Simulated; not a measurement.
A nudged elastic band was laid between two geometries of CH9GeNSi (13 atoms, charge 0, multiplicity 1).

Theory: RKS PBE-D4/def2-SVP.

```
movable images  : 7
climbing image  : yes
spring          : 5.0 eV/Å²
optimiser       : quadratic models (default)
start path      : IDPP
force threshold : 0.05 eV/Å
iteration limit : 60
end points      : relaxed
```

First end point:

```xyz
13
Properties=species:S:1:pos:R:3
N -1.674 0.864 -0.525
C -1.309 -0.549 -0.433
Si 0.572 -0.774 -0.676
Ge 1.760 0.470 0.991
H -2.689 0.985 -0.424
H -1.248 1.398 0.243
H -1.611 -1.085 0.506
H -1.793 -1.107 -1.265
H 0.996 -0.307 -2.042
H 0.929 -2.233 -0.528
H 1.415 -0.048 2.415
H 3.298 0.375 0.809
H 1.374 1.976 0.944
```

Last end point:

```xyz
13
Properties=species:S:1:pos:R:3
N -1.857 0.835 -0.409
C -1.408 -0.559 -0.311
Si 0.474 -0.825 -0.603
Ge 1.719 0.416 1.023
H -1.599 1.229 -1.323
H -1.372 1.417 0.287
H -1.688 -0.965 0.685
H -1.972 -1.177 -1.044
H 0.822 -0.284 -1.968
H 0.898 -2.275 -0.553
H 1.509 -0.163 2.450
H 3.242 0.414 0.724
H 1.252 1.900 1.056
```

Task: Which bonds break or form, and what moves?

Result: No bond is made or broken. The height of N1 over the plane of its neighbours goes from 0.39 to -0.40 Å.

Task: Give the energies along the band, and the barrier.

Result: The run converged. The highest image is number 4 of 0 to 8, 0.191 eV above the first end and 0.203 eV above the last; the last end lies 0.012 eV below the first. A vibrational analysis at the climbing image gives one clearly imaginary mode, 623i cm⁻¹: a first-order saddle point.

| image | path coordinate (Å) | energy (eV) | height of N1 over the plane of its neighbours (Å) |
| --- | --- | --- | --- |
| 0 | 0.00 | 0.000 | 0.39 |
| 1 | 0.25 | 0.004 | 0.39 |
| 2 | 0.50 | 0.023 | 0.37 |
| 3 | 0.75 | 0.092 | 0.25 |
| 4 | 1.00 | 0.191 | -0.01 |
| 5 | 1.26 | 0.085 | -0.27 |
| 6 | 1.52 | 0.019 | -0.38 |
| 7 | 1.78 | -0.005 | -0.39 |
| 8 | 2.04 | -0.012 | -0.40 |

Task: What is the geometry of the highest image?

Result: 
```xyz
13
Properties=species:S:1:pos:R:3
N -1.723 0.807 -0.323
C -1.353 -0.583 -0.308
Si 0.529 -0.808 -0.643
Ge 1.779 0.445 0.969
H -2.393 1.166 -0.993
H -1.310 1.466 0.329
H -1.645 -1.131 0.624
H -1.886 -1.111 -1.127
H 0.853 -0.281 -2.018
H 0.978 -2.251 -0.564
H 1.562 -0.118 2.402
H 3.304 0.429 0.681
H 1.326 1.934 0.986
```

Task: What are the harmonic wavenumbers there?

Result: 622i, 79, 85, 108, 131, 236, 337, 350, 428, 519, 592, 632, 732, 767, 808, 857, 861, 892, 982, 1121, 1227, 1257, 1390, 1539, 2054, 2065, 2077, 2112, 2150, 2866, 3011, 3569, 3696 cm⁻¹.

The run took 120 s on 2 threads of Arm Neoverse V1, on a shared host, peak memory 0.17 GiB.
